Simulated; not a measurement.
Two structures of C$_{2}$H$_{8}$AlFS, singlet, reached by relaxing down either side of one saddle point (PBE0-D4/def2-TZVP). Energies are electronic, without zero-point energy. Computed with an electronic-structure code (basis: def2-TZVPP and def2-QZVPP); correlated methods freeze the cores. Extrapolation: Hartree–Fock as exp(−7.88 √X), correlation as X^−2.97. First:

```csv
atom,x (Å),y (Å),z (Å)
Al1,0.4630,0.1232,-0.1550
F2,1.5278,1.3985,0.0880
C3,-0.5037,0.1304,-1.8551
C4,0.8352,-1.5048,0.8625
H5,-0.4567,1.4589,2.3380
S6,-1.3428,1.1760,1.3675
H7,0.1176,-0.2891,-2.6539
H8,-0.7871,1.1379,-2.1744
H9,-1.4140,-0.4765,-1.8139
H10,-0.0463,-2.1483,0.9481
H11,1.1971,-1.2963,1.8739
H12,1.6114,-2.0991,0.3679
H13,-1.2017,2.3893,0.8063
```

Second:

```tsv
atom	x (Å)	y (Å)	z (Å)
Al1	0.0278	-0.0123	0.1006
F2	1.2703	1.4513	0.5249
C3	-0.5224	0.2395	-1.7496
C4	0.7991	-1.6160	0.8842
H5	0.4851	1.7424	1.1449
S6	-1.2082	1.2182	1.6499
H7	0.2531	-0.0980	-2.4444
H8	-0.7376	1.2863	-1.9816
H9	-1.4253	-0.3373	-1.9738
H10	0.0900	-2.4491	0.8550
H11	1.0860	-1.4691	1.9291
H12	1.6926	-1.9363	0.3391
H13	-1.8108	1.9804	0.7216
```

**Question.** Which bonds change from the first to the second?

**Answer.** C₂H₆AlF ([CH3][Al]([CH3])[F]) + H₂S → C₂H₇AlS ([CH3][Al]([CH3])[SH]) + HF (still joined by a long Al–F bond); bonds formed: F2–H5; dative contacts that become bonds: Al1–S6; bonds broken: H5–S6; bonds weakened to dative contacts: Al1–F2.

**Question.** Give the saddle point's structure and its height above each. (Judge from chemistry; the value comes from the calculation.)

**Answer.** By the calculation: 73.4 kJ/mol above the first and 1.1 kJ/mol above the second (CCSD(T) at an estimated basis limit (MP2 extrapolated from triple and quadruple zeta, plus CCSD(T) − MP2 in triple zeta)).
Al1  (0.055, -0.008, 0.092)
F2  (1.250, 1.456, 0.536)
C3  (-0.516, 0.242, -1.752)
C4  (0.814, -1.613, 0.882)
H5  (0.430, 1.730, 1.161)
S6  (-1.213, 1.211, 1.646)
H7  (0.210, -0.175, -2.457)
H8  (-0.650, 1.297, -2.005)
H9  (-1.470, -0.262, -1.941)
H10  (0.096, -2.439, 0.865)
H11  (1.110, -1.461, 1.924)
H12  (1.701, -1.948, 0.334)
H13  (-1.816, 1.970, 0.715)
(Å)

No T1 diagnostic of these runs exceeds 0.011.

Exchanges of this kind with a chalcogen hydride build sulfide and selenide films.

Labels in which every atom is bracketed show which atoms are joined, not bond orders.

For scale, one of the runs: CCSD(T)/def2-TZVPP, 289 basis functions, launched by `dft run in.yaml --threads 8 --pin off --events-out ev --progress --plain --max-ram 19148MiB`. Hardware: 8 CPU threads of an Arm Neoverse V1, shared host. Wall time 2.9 min; peak host memory 8.7 GiB.
